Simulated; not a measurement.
Reactions of `[CH2]1[SiH2][SiH2][GeH2]1`.

Gas-phase electronic energies from the program, PBE0-D4/def2-TZVP geometries. CCSD(T)/CBS is the MP2 limit (def2-TZVPP, def2-QZVPP) plus CCSD(T) − MP2 in def2-TZVPP, frozen cores. This one scheme is used for every species, atoms too. For atomizations the MP2-based limit and the directly extrapolated one differ by several kJ/mol either way, and by 10 to 25 for some Ge, Se and Sn compounds, so smaller differences from it don't rank the levels. No spin–orbit coupling; open shells (•) take unrestricted orbitals. Spin–orbit coupling would lower the free atoms: a little for C, Si; clearly for Ge. For Ge outer-core shells are correlated without core-valence functions, so the limit isn't a true one: a few kJ/mol of doubt a bond, and 10 to 20 or more in all where bonds break to atoms. Scalar relativity is left out up to krypton.

Question: Order these by ΔE at CCSD(T)/CBS, lowest first. (Estimate.)
A. `[CH2]1[SiH2][SiH2][GeH2]1` → `[GeH3][CH]1[SiH2][SiH2]1`
B. `[CH2]1[SiH2][SiH2][GeH2]1` → `[CH3][GeH]1[SiH2][SiH2]1`
C. `[CH2]1[SiH2][SiH2][GeH2]1` → C• + Ge• + 8 H• + 2 Si•
D. `[CH2]1[SiH2][SiH2][GeH2]1` → `[SiH3][GeH]1[CH2][SiH2]1`
E. `[CH2]1[SiH2][SiH2][GeH2]1` → `[SiH3][SiH]1[CH2][GeH2]1`

Answer: B (+52.0 kJ/mol), D (+66.8 kJ/mol), E (+84.9 kJ/mol), A (+97.3 kJ/mol), C (+3744.5 kJ/mol).

Largest T1 diagnostic: 0.013, for `[SiH3][SiH]1[CH2][GeH2]1`.

Wall times of runs on species here (12 atoms): PBE0-D4/def2-TZVPP single point (5 runs), 3 to 4.9 s each; PBE0-D4/def2-TZVP relaxation (5 runs), 17 to 90 s each; PBE0-D4/def2-TZVP vibrational analysis (2 runs), 2.5 to 3.6 min each; CCSD(T)/def2-TZVPP single point (5 runs), 2.1 to 4.1 min each. They ran on 4 threads of various Arm Neoverse and Intel Xeon processors. The hosts were shared, and the program was a development build.
